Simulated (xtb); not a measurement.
xtb input:

```bash
xtb mol.xyz --gfn 2 --sp --chrg -1 --uhf 1
```
mol.xyz:
```
2

Ca    -0.00000000    -0.00000000    -1.03020627
S      0.00000000     0.00000000     1.28775783
```

Task: Which total energy does the run end on?

Result: -3.84581 Eh (GFN2-xTB).
